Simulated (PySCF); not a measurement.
C2H10NPSi (SMILES CN(C)[SiH2]P), singlet, at a GFN2-xTB geometry, with bond 8-2 at 1.4 times its length; CASSCF(4,5)/STO-3G (PySCF).

Input for PySCF:
```python
from pyscf import gto, scf, mcscf
import numpy

mol = gto.M(
    atom='''
Si    0.38025549   -0.84959596    0.25051291
P     1.74631626    0.20499282   -1.17582258
N    -0.93110373    0.21134849    0.56106000
C    -1.34985759    1.26066024   -0.33499734
C    -1.97337905   -0.18595729    1.47227468
H     0.04197149   -2.13402903   -0.39592561
H     0.97687782   -1.14242886    1.56149247
H     2.45936213    1.44667438    0.12488123
H     2.78192152   -0.68513780   -0.98097288
H    -2.21098687    0.95519465   -0.94062757
H    -0.53029352    1.52355988   -1.00304616
H    -1.63305711    2.14813604    0.23919188
H    -2.33233434    0.68254220    2.03083963
H    -2.82462671   -0.62808801    0.94204737
H    -1.58628164   -0.91986349    2.17282347
''',
    basis='sto-3g',
    verbose=4,
)

mf = scf.RHF(mol)
mf.kernel()
mc = mcscf.CASSCF(mf, 5, 4)
mc.fix_spin_(ss=0.0)
mc = mc.newton()
mc.kernel()
occ = numpy.linalg.eigvalsh(mc.fcisolver.make_rdm1(mc.ci, mc.ncas, mc.nelecas))[::-1]
ss = mc.fcisolver.spin_square(mc.ci, mc.ncas, mc.nelecas)[0]
print('natural occupations', occ.round(4), ' <S^2>', round(ss, 4))
```

Q: What does PySCF print? Leave out banner, timings and long lists.

A: 
```
PySCF version 2.14.0

[INPUT] verbose = 4
[INPUT] num. atoms = 15
[INPUT] num. electrons = 58
[INPUT] charge = 0
[INPUT] spin (= nelec alpha-beta = 2S) = 0
[INPUT] symmetry False subgroup None
[INPUT] Mole.unit = angstrom
[INPUT] Symbol           X                Y                Z      unit          X                Y                Z       unit  Magmom
[INPUT]  1 Si     0.380255490000  -0.849595960000   0.250512910000 AA    0.718578733462  -1.605503680937   0.473400790568 Bohr   0.0
[INPUT]  2 P      1.746316260000   0.204992820000  -1.175822580000 AA    3.300059458275   0.387380287302  -2.221982647279 Bohr   0.0
[INPUT]  3 N     -0.931103730000   0.211348490000   0.561060000000 AA   -1.759531043261   0.399390762940   1.060249739448 Bohr   0.0
[INPUT]  4 C     -1.349857590000   1.260660240000  -0.334997340000 AA   -2.550861152265   2.382302589728  -0.633053225058 Bohr   0.0
[INPUT]  5 C     -1.973379050000  -0.185957290000   1.472274680000 AA   -3.729145944454  -0.351408348966   2.782195925332 Bohr   0.0
[INPUT]  6 H      0.041971490000  -2.134029030000  -0.395925610000 AA    0.079314621140  -4.032730408571  -0.748190968601 Bohr   0.0
[INPUT]  7 H      0.976877820000  -1.142428860000   1.561492470000 AA    1.846031536962  -2.158877662199   2.950793113871 Bohr   0.0
[INPUT]  8 H      2.459362130000   1.446674380000   0.124881230000 AA    4.647520866827   2.733818369625   0.235991322799 Bohr   0.0
[INPUT]  9 H      2.781921520000  -0.685137800000  -0.980972880000 AA    5.257069772834  -1.294722799587  -1.853770078826 Bohr   0.0
[INPUT] 10 H     -2.210986870000   0.955194650000  -0.940627570000 AA   -4.178159649309   1.805056284150  -1.777528492515 Bohr   0.0
[INPUT] 11 H     -0.530293520000   1.523559880000  -1.003046160000 AA   -1.002109518432   2.879110907575  -1.895482532697 Bohr   0.0
[INPUT] 12 H     -1.633057110000   2.148136040000   0.239191880000 AA   -3.086030683674   4.059388793908   0.452007144420 Bohr   0.0
[INPUT] 13 H     -2.332334340000   0.682542200000   2.030839630000 AA   -4.407473133518   1.289817826458   3.837730703613 Bohr   0.0
[INPUT] 14 H     -2.824626710000  -0.628088010000   0.942047370000 AA   -5.337770886031  -1.186914321023   1.780211525667 Bohr   0.0
[INPUT] 15 H     -1.586281640000  -0.919863490000   2.172823470000 AA   -2.997637856026  -1.738290068087   4.106041275327 Bohr   0.0

nuclear repulsion = 301.627502336884
number of shells = 29
number of NR pGTOs = 129
number of NR cGTOs = 43
basis = sto-3g
ecp = {}

******** <class 'pyscf.scf.hf.RHF'> ********
method = RHF
initial guess = minao
damping factor = 0
level_shift factor = 0
DIIS = <class 'pyscf.scf.diis.CDIIS'>
diis_start_cycle = 1
diis_space = 8
diis_damp = 0
SCF conv_tol = 1e-09
SCF conv_tol_grad = None
SCF max_cycles = 50
direct_scf = True
direct_scf_tol = 1e-13
Set gradient conv threshold to 3.16228e-05
Initial guess from minao.
init E= -756.869657680618
  HOMO = -0.204859188138129  LUMO = 0.0827984528805686  gap/eV = 7.82756
cycle= 1 E= -756.766919661128  delta_E= 0.103  |g|= 0.331  |ddm|= 4.43
  HOMO = -0.196309817085971  LUMO = 0.283500849649092  gap/eV = 13.05631
cycle= 2 E= -756.806809641048  delta_E= -0.0399  |g|= 0.0999  |ddm|= 0.602
  HOMO = -0.260670133625733  LUMO = 0.271871815653075  gap/eV = 14.49120
cycle= 3 E= -756.810392008027  delta_E= -0.00358  |g|= 0.0234  |ddm|= 0.17
  HOMO = -0.257254629220802  LUMO = 0.270933222847927  gap/eV = 14.37272
cycle= 4 E= -756.810711508364  delta_E= -0.00032  |g|= 0.00307  |ddm|= 0.0619
  HOMO = -0.258242258517215  LUMO = 0.271164182962727  gap/eV = 14.40588
cycle= 5 E= -756.810720395713  delta_E= -8.89e-06  |g|= 0.00105  |ddm|= 0.0103
  HOMO = -0.258186286019146  LUMO = 0.270978189362547  gap/eV = 14.39930
cycle= 6 E= -756.810721569309  delta_E= -1.17e-06  |g|= 0.000244  |ddm|= 0.00424
  HOMO = -0.258179405829076  LUMO = 0.270959599760887  gap/eV = 14.39861
cycle= 7 E= -756.810721648844  delta_E= -7.95e-08  |g|= 6.04e-05  |ddm|= 0.00111
  HOMO = -0.25818329754046  LUMO = 0.270957615177011  gap/eV = 14.39866
cycle= 8 E= -756.810721653696  delta_E= -4.85e-09  |g|= 1.34e-05  |ddm|= 0.000277
  HOMO = -0.258180284783878  LUMO = 0.270960139784315  gap/eV = 14.39864
cycle= 9 E= -756.810721653898  delta_E= -2.02e-10  |g|= 2.45e-06  |ddm|= 5.72e-05
  HOMO = -0.258180559517499  LUMO = 0.270960128464349  gap/eV = 14.39865
Extra cycle  E= -756.810721653904  delta_E= -6.37e-12  |g|= 9.99e-07  |ddm|= 6.8e-06
converged SCF energy = -756.810721653904

******** <class 'pyscf.mcscf.newton_casscf.CASSCF'> ********
CAS (2e+2e, 5o), ncore = 27, nvir = 11
max_cycle_macro = 50
max_cycle_micro = 10
conv_tol = 1e-07
conv_tol_grad = None
orbital rotation max_stepsize = 0.03
augmented hessian ah_max_cycle = 30
augmented hessian ah_conv_tol = 1e-12
augmented hessian ah_linear dependence = 1e-14
augmented hessian ah_level shift = 1e-08
augmented hessian ah_start_tol = 500
augmented hessian ah_start_cycle = 3
augmented hessian ah_grad_trust_region = 3
kf_trust_region = 3
kf_interval = 5
natorb = False
canonicalization = True
internal_rotation = False
******** <class 'pyscf.fci.addons.SpinPenaltyFCISolver'> ********
max. cycles = 50
conv_tol = 1e-08
davidson only = True
linear dependence = 1e-12
level shift = 0.001
max iter space = 12
nroots = 1
pspace_size = 400
spin = None

WARN: SO-CASSCF (Second order CASSCF) is an experimental feature. Its performance is bad for large systems.

CASCI E = -756.820984146112  dE = -756.82098  S^2 = 0.0000000
Set conv_tol_grad to 0.000316228
macro 1 (20 JK  15 micro), CASSCF E = -756.843859161269  dE = -0.02288  |grad|=0.101  S^2 = 0.0000000
macro 2 (21 JK  16 micro), CASSCF E = -756.856836921102  dE = -0.01298  |grad|=0.0485  S^2 = 0.0000000
macro 3 (22 JK  17 micro), CASSCF E = -756.859897604856  dE = -0.003061  |grad|=0.0277  S^2 = 0.0000000
macro 4 (10 JK  6 micro), CASSCF E = -756.861658851027  dE = -0.001761  |grad|=0.0209  S^2 = 0.0000000
macro 5 (11 JK  7 micro), CASSCF E = -756.863341029679  dE = -0.001682  |grad|=0.0168  S^2 = 0.0000000
macro 6 (11 JK  7 micro), CASSCF E = -756.864855498919  dE = -0.001514  |grad|=0.0192  S^2 = 0.0000000
macro 7 (10 JK  6 micro), CASSCF E = -756.867411347721  dE = -0.002556  |grad|=0.0159  S^2 = 0.0000000
macro 8 (10 JK  6 micro), CASSCF E = -756.869360019929  dE = -0.001949  |grad|=0.0083  S^2 = 0.0000000
macro 9 (23 JK  18 micro), CASSCF E = -756.870181453267  dE = -0.0008214  |grad|=0.0168  S^2 = 0.0000000
macro 10 (15 JK  10 micro), CASSCF E = -756.870484908974  dE = -0.0003035  |grad|=0.00393  S^2 = 0.0000000
macro 11 (7 JK  3 micro), CASSCF E = -756.870518480287  dE = -3.357e-05  |grad|=0.00111  S^2 = 0.0000000
macro 12 (11 JK  6 micro), CASSCF E = -756.870518964571  dE = -4.843e-07  |grad|=4.29e-05  S^2 = 0.0000000
macro 13 (1 JK  0 micro), CASSCF E = -756.870518964572  dE = -7.958e-13  |grad|=1.13e-05  S^2 = 0.0000000
newton CASSCF converged in 13 macro (31 KF 141 Hx) steps
CASSCF canonicalization
Density matrix diagonal elements [1.86308490e+00 1.98058106e+00 1.41288728e-01 1.04979412e-03
 1.39955145e-02]
CASSCF energy = -756.870518964572
CASCI E = -756.870518964572  E(CI) = -3.59243789406173  S^2 = 0.0000000
natural occupations [1.9853e+00 1.8587e+00 1.4130e-01 1.3700e-02 1.0000e-03]  <S^2> 0.0
```
